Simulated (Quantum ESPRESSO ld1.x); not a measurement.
Results of a calculation; reference values are marked as such.
All-electron atom: Fm82+ in [Ar] (the NIST ground configuration). Level of theory: Dirac Kohn-Sham, PBEsol, spin-unpolarised, spherical densities, point nucleus (ld1.x of Quantum ESPRESSO 7.5).

Unscreened Slater integrals over Kohn-Sham orbitals (cm^-1). Large and small components are both included.

integral,value
"F0(3p3/2,3p3/2)",1508000
"F2(3p3/2,3p3/2)",740330
"F0(3p3/2,3p1/2)",1608000
"G2(3p3/2,3p1/2)",715120
"F0(3p3/2,3s1/2)",1554400
"G1(3p3/2,3s1/2)",985640
"F0(3p3/2,2p3/2)",1999300
"F2(3p3/2,2p3/2)",536390
"G0(3p3/2,2p3/2)",219980
"G2(3p3/2,2p3/2)",239740
"F0(3p3/2,2p1/2)",2099400
"G2(3p3/2,2p1/2)",232050
"F0(3p1/2,3p1/2)",1743500
"F0(3p1/2,3s1/2)",1669100
"G1(3p1/2,3s1/2)",1000300
"F0(3p1/2,2p3/2)",2246400
"G2(3p1/2,2p3/2)",256620
"F0(3p1/2,2p1/2)",2388700
"G0(3p1/2,2p1/2)",309560
"F0(3s1/2,3s1/2)",1611400
"F0(3s1/2,2p3/2)",2086800
"G1(3s1/2,2p3/2)",221110
"F0(3s1/2,2p1/2)",2194100
"G1(3s1/2,2p1/2)",223730
"F0(2p3/2,2p3/2)",3971700
"F2(2p3/2,2p3/2)",1882300
"F0(2p3/2,2p1/2)",4428700
"G2(2p3/2,2p1/2)",1747000
"F0(2p1/2,2p1/2)",5164500

The calculation behind this took 0.6 s of wall time on one thread (processor not recorded).
